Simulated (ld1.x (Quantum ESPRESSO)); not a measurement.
## PBEsol ultrasoft dataset for Ni, scalar-relativistic all-electron reference.

Ni, ultrasoft, made with ld1.x (Quantum ESPRESSO) 7.5 (PBEsol, scalar-relativistic). Core [Ar], reference 3d8 4s2 4p0. Waves: 4s (bound): rcut 1.30, rcutus 1.75 bohr; 4s channel at 0.35 Ry: rcut 1.30, rcutus 1.75 bohr; 4p (bound, empty): rcut 2.45, rcutus 3.30 bohr; 4p channel at 1.15 Ry: rcut 2.45, rcutus 3.30 bohr; 3d (bound): rcut 1.10, rcutus 1.35 bohr; 3d channel at -0.3 Ry: rcut 1.10, rcutus 1.35 bohr. Local part: all-electron potential smoothed inside 2.30 bohr (lloc = -1). Core correction: a·sin(br)/r model core inside 1.30 bohr. Augmentation charge: built from norm-conserving waves at rcut, not smoothed further.

All-electron outer shells of the reference configuration (PBEsol, scalar-relativistic, ld1.x):

| shell | level (eV) | outermost node (bohr) | outermost maximum (bohr) |
| --- | --- | --- | --- |
| 3s | -110.78 | 0.30 | 0.64 |
| 3p | -71.25 | 0.27 | 0.65 |
| 3d | -8.90 | – | 0.63 |
| 4s | -5.66 | 0.92 | 2.24 |
| 4p | -1.19 | 1.00 | 3.14 |

Does the generator finish with these settings?

No. ld1.x (Quantum ESPRESSO) 7.5 stopped with "run_pseudo: Errors in PS-KS equation": the pseudo-atom solver did not find the valence states with the expected number of nodes, which is the usual sign of a ghost state. Before that it printed "Warning: n=1, l=0 expected 0 nodes, found 1".

Time and hardware: the calculation behind this lasted 0.54 s of wall time on one thread (processor not recorded).
